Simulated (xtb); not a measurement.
xtb input:

```bash
xtb mol.xyz --gfn 1 --sp --chrg 1 --uhf 1
```
mol.xyz:
```
3

Te     0.04424944     0.01794832     1.08398968
I      0.96386790    -1.85549558    -0.54142374
I     -1.00728245     1.83788590    -0.52211331
```

### Question
Predict the final energy.

### Answer
-11.22424 Eh (GFN1-xTB).
